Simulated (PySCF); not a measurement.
Two-dimensional NMR puzzle

Compound of formula C$_{7}$H$_{10}$N$_{2}$. Correlations simulated from computed shifts and the bond graph:

HSQC (one-bond C–H):
```
  δH     δC
8.19  143.8
8.05  138.0
7.10  129.7
6.67  120.6
2.90   40.9
```

COSY cross peaks (H two or three bonds apart, from the bond graph; peaks can be absent where the dihedral angle is near 90°):
```
  δH    δH
8.19  7.10
7.10  6.67
```

HMBC (two and three bonds, from the bond graph):
```
  δH                          δC
8.19         138.0, 129.7, 120.6
8.05         148.4, 143.8, 120.6
7.10         148.4, 143.8, 120.6
6.67  148.4, 143.8, 138.0, 129.7
2.90                 148.4, 40.9
```

Carbons without hydrogens: δ 148.4.

PySCF 2.14.0 with density-fitted response routines calculation with shielding tensors at wB97X-D/pcSseg-1 (GIAO) and structure optimised with PBE0-D3(BJ)/def2-SVP; one averaged value for each set of equivalent atoms, no relativistic terms, isolated molecule, single conformer.

Referencing at the same level of theory: TMS for ¹H, ¹³C.

Exchangeable hydrogens are left out of these lists.

Work out the connectivity.

Answers

`c1c(N(C)C)cccn1`.

Numbering as in the mapped SMILES `[CH3:1][N:2]([CH3:3])[c:4]1[cH:5][cH:6][cH:7][n:8][cH:9]1`. Each H is labelled by its parent atom.

1. δC 148.4 is C4, an aromatic carbon bearing nitrogen.
2. δC 143.8 is C7, an aromatic CH next to a ring nitrogen (δH 8.19).
3. δC 138.0 is C9, an aromatic CH next to a ring nitrogen (δH 8.05).
4. δC 129.7 is C6, an aromatic CH (δH 7.10).
5. δC 120.6 is C5, an aromatic CH (δH 6.67).
6. δC 40.9 is C1/C3, a methyl carbon bonded to N (δH 2.90).
7. HMBC from δH 8.05 reaches the proton-free carbon C4.
8. HMBC from δH 7.10 reaches the proton-free carbon C4.
9. HMBC from δH 6.67 reaches the proton-free carbon C4.
10. HMBC from δH 2.90 reaches the proton-free carbon C4.
11. COSY links 8.19–7.10, 7.10–6.67.

The data come from this structure; uniqueness wasn't tested.

Shifts are as computed. Against solution values, carbons near 30 ppm lie about +1 ppm off and those near 130 ppm about +6 ppm. Of 1211 compounds with measured shifts, 218 miss one by over three times the rms of a fit or turn the order of signals round; such compounds aren't used in these exercises.

Timing: the wB97X-D/pcSseg-1 NMR shielding run behind this (19 atoms in its input) needed 40 s on one thread (processor not recorded).
